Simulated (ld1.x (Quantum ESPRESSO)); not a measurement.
Pseudopotential generation for Ag (Z = 47): PAW, LDA (PZ), scalar-relativistic.

silver, PAW, made with ld1.x (Quantum ESPRESSO) 7.5 (LDA (PZ), scalar-relativistic). Core [Ar] 3d10 4s2, reference 4p6 4d10 5s0 5p1. Waves: 5s (bound, empty): rcut 2.00, rcutus 2.70 bohr; 5s channel at 1 Ry: rcut 2.00, rcutus 2.70 bohr; 4p (bound): rcut 1.35, rcutus 1.60 bohr; 5p (bound): rcut 1.35, rcutus 1.60 bohr; 4d (bound): rcut 1.25, rcutus 1.50 bohr; 4d channel at 3.3 Ry: rcut 1.25, rcutus 1.50 bohr. Local part: all-electron potential smoothed inside 2.10 bohr (lloc = -2). Core correction: Bessel-smoothed model core, default radius (core density twice the valence density). Augmentation charge: BESSEL, radius 1.40 bohr.

All-electron outer shells of the reference configuration (LDA (PZ), scalar-relativistic, ld1.x):

```csv
shell,level (eV),outermost node (bohr),outermost maximum (bohr)
3d,-360.81,–,0.27
4s,-97.04,0.44,0.82
4p,-60.65,0.44,0.87
4d,-9.59,0.43,1.04
5s,-6.06,1.11,2.43
5p,-1.86,1.25,3.45
```

(1) Estimate the cutoffs (Ry, on a coarse ladder) from which the occupation-weighted sum of valence levels, in a spherical-Bessel basis at the reference potential, stays within 10 and 1 mRy of its value at 400 Ry.

(2) What does a ghost test show?

(3) Is the overlap operator S = 1 + Σ q|β⟩⟨β| positive definite (Bessel basis up to 400 Ry)?

Answers

(1) 55 Ry and 90 Ry.

(2) No extra level below or beside the all-electron valence levels (s, p, d, f tested).

(3) Yes: its lowest eigenvalue is 0.10 (p channel).

Its largest configuration-test error is -7.5 meV (4p6 4d9 5s0 5p0). Test run stopped at test 6 of 9 (negative rho), 1 before it not solved. Not counted: 4p6 4d8 5s0 5p0 (solver errors, printed error -2306 eV).

Cost: the calculation behind this took 2.7 s (wall time) on one thread (processor not recorded).
